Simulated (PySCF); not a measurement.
Isomers of C6H9ClO2Si.

All values: PBE0/pcSseg-1 (PySCF) at GFN2-xTB geometries, gas phase, one conformer each.

Question: Rank by HOMO energy, highest first.
A. `[CH3:1][C:2]([CH3:3])=[C:4]([CH:5]=[O:6])[C:7](=[O:8])[SiH2:9][Cl:10]` with C2–C4–C5–O6 -160°, C2–C4–C7–O8 -33°, C4–C7–Si9–Cl10 -50°
B. `[O:1]=[CH:2][O:3][C@@H:4]1[CH:5]=[CH:6][CH2:7][CH2:8][Si@H:9]1[Cl:10]` with O1–C2–O3–C4 1°, C2–O3–C4–C5 125°, O3–C4–C5–C6 -155°, C5–C6–C7–C8 -14°, C6–C7–C8–Si9 48°, C7–C8–Si9–Cl10 -176°
C. `[O:1]=[C:2]([OH:3])[C@@H:4]1[CH:5]=[CH:6][C@H:7]([Cl:8])[C@H:9]1[SiH3:10]` with O1–C2–O3–H -1°, O1–C2–C4–C5 115°, C2–C4–C5–C6 -130°, C5–C6–C7–Cl8 127°, C6–C7–C9–Si10 -136°, C2–C4–C9–C7 132°
D. `[CH3:1][O:2][SiH2:3][C:4](=[O:5])[C:6]#[C:7][CH2:8][CH2:9][Cl:10]` with C1–O2–Si3–C4 49°, O2–Si3–C4–O5 -44°, C7–C8–C9–Cl10 179°

Answer: A (-6.87 eV), D (-7.08 eV), B (-7.24 eV), C (-7.74 eV).

Question: Rank by the highest IAO charge on any atom, highest value first.
A. `[O:1]=[CH:2][O:3][C@@H:4]1[CH:5]=[CH:6][CH2:7][CH2:8][Si@H:9]1[Cl:10]` with O1–C2–O3–C4 1°, C2–O3–C4–C5 125°, O3–C4–C5–C6 -155°, C5–C6–C7–C8 -14°, C6–C7–C8–Si9 48°, C7–C8–Si9–Cl10 -176°
B. `[CH3:1][O:2][C:3](=[O:4])[C:5]#[C:6][CH2:7][SiH2:8][CH2:9][Cl:10]` with C1–O2–C3–O4 0°, C6–C7–Si8–C9 55°, C7–Si8–C9–Cl10 65°
C. `[CH3:1][O:2][SiH2:3][C:4](=[O:5])[C:6]#[C:7][CH2:8][CH2:9][Cl:10]` with C1–O2–Si3–C4 49°, O2–Si3–C4–O5 -44°, C7–C8–C9–Cl10 179°
D. `[CH3:1][C:2]([CH3:3])=[C:4]([CH:5]=[O:6])[C:7](=[O:8])[SiH2:9][Cl:10]` with C2–C4–C5–O6 -160°, C2–C4–C7–O8 -33°, C4–C7–Si9–Cl10 -50°
E. `[O:1]=[C:2]([OH:3])[C@@H:4]1[CH:5]=[CH:6][C@H:7]([Cl:8])[C@H:9]1[SiH3:10]` with O1–C2–O3–H -1°, O1–C2–C4–C5 115°, C2–C4–C5–C6 -130°, C5–C6–C7–Cl8 127°, C6–C7–C9–Si10 -136°, C2–C4–C9–C7 132°

Answer: C (+0.983 e), A (+0.932 e), B (+0.795 e), D (+0.762 e), E (+0.595 e).

Question: Rank by LUMO energy, highest first.
A. `[CH3:1][C:2]([CH3:3])=[C:4]([CH:5]=[O:6])[C:7](=[O:8])[SiH2:9][Cl:10]` with C2–C4–C5–O6 -160°, C2–C4–C7–O8 -33°, C4–C7–Si9–Cl10 -50°
B. `[CH3:1][O:2][C:3](=[O:4])[C:5]#[C:6][CH2:7][SiH2:8][CH2:9][Cl:10]` with C1–O2–C3–O4 0°, C6–C7–Si8–C9 55°, C7–Si8–C9–Cl10 65°
C. `[CH3:1][O:2][SiH2:3][C:4](=[O:5])[C:6]#[C:7][CH2:8][CH2:9][Cl:10]` with C1–O2–Si3–C4 49°, O2–Si3–C4–O5 -44°, C7–C8–C9–Cl10 179°
D. `[O:1]=[C:2]([OH:3])[C@@H:4]1[CH:5]=[CH:6][C@H:7]([Cl:8])[C@H:9]1[SiH3:10]` with O1–C2–O3–H -1°, O1–C2–C4–C5 115°, C2–C4–C5–C6 -130°, C5–C6–C7–Cl8 127°, C6–C7–C9–Si10 -136°, C2–C4–C9–C7 132°
E. `[O:1]=[CH:2][O:3][C@@H:4]1[CH:5]=[CH:6][CH2:7][CH2:8][Si@H:9]1[Cl:10]` with O1–C2–O3–C4 1°, C2–O3–C4–C5 125°, O3–C4–C5–C6 -155°, C5–C6–C7–C8 -14°, C6–C7–C8–Si9 48°, C7–C8–Si9–Cl10 -176°

Answer: E (-0.20 eV), D (-0.62 eV), B (-1.08 eV), C (-2.19 eV), A (-2.54 eV).

All values together:

| SMILES | μ (D) | HOMO (eV) | LUMO (eV) | lowest IAO charge (e) | highest IAO charge (e) | lowest Hirshfeld charge (e) | highest Hirshfeld charge (e) |
| --- | --- | --- | --- | --- | --- | --- | --- |
| COC(=O)C#CC[SiH2]CCl | 2.37 | -7.70 | -1.08 | -0.554 (C) | +0.795 (Si) | -0.255 (O) | +0.356 (Si) |
| CO[SiH2]C(=O)C#CCCCl | 1.09 | -7.08 | -2.19 | -0.637 (O) | +0.983 (Si) | -0.225 (O) | +0.396 (Si) |
| O=C(O)[C@@H]1C=C[C@H](Cl)[C@H]1[SiH3] | 3.25 | -7.74 | -0.62 | -0.483 (O) | +0.595 (Si) | -0.253 (O) | +0.313 (Si) |
| O=CO[C@@H]1C=CCC[Si@H]1Cl | 2.79 | -7.24 | -0.20 | -0.565 (C) | +0.932 (Si) | -0.207 (O) | +0.332 (Si) |
| CC(C)=C(C=O)C(=O)[SiH2]Cl | 5.43 | -6.87 | -2.54 | -0.436 (C) | +0.762 (Si) | -0.195 (O) | +0.299 (Si) |

Conformers: `[CH3:1][O:2][C:3](=[O:4])[C:5]#[C:6][CH2:7][SiH2:8][CH2:9][Cl:10]` with C1–O2–C3–O4 0°, C6–C7–Si8–C9 55°, C7–Si8–C9–Cl10 65°; `[CH3:1][O:2][SiH2:3][C:4](=[O:5])[C:6]#[C:7][CH2:8][CH2:9][Cl:10]` with C1–O2–Si3–C4 49°, O2–Si3–C4–O5 -44°, C7–C8–C9–Cl10 179°; `[O:1]=[C:2]([OH:3])[C@@H:4]1[CH:5]=[CH:6][C@H:7]([Cl:8])[C@H:9]1[SiH3:10]` with O1–C2–O3–H -1°, O1–C2–C4–C5 115°, C2–C4–C5–C6 -130°, C5–C6–C7–Cl8 127°, C6–C7–C9–Si10 -136°, C2–C4–C9–C7 132°; `[O:1]=[CH:2][O:3][C@@H:4]1[CH:5]=[CH:6][CH2:7][CH2:8][Si@H:9]1[Cl:10]` with O1–C2–O3–C4 1°, C2–O3–C4–C5 125°, O3–C4–C5–C6 -155°, C5–C6–C7–C8 -14°, C6–C7–C8–Si9 48°, C7–C8–Si9–Cl10 -176°; `[CH3:1][C:2]([CH3:3])=[C:4]([CH:5]=[O:6])[C:7](=[O:8])[SiH2:9][Cl:10]` with C2–C4–C5–O6 -160°, C2–C4–C7–O8 -33°, C4–C7–Si9–Cl10 -50°.

Run times: 5 timed runs behind this (PBE0/pcSseg-1 NMR shielding; inputs of 19 atoms) needed 60 s to 2.1 min of wall time each (median 1.9 min), on one thread of various Arm Neoverse and Intel Xeon processors. The hosts were shared, so the times are rough.
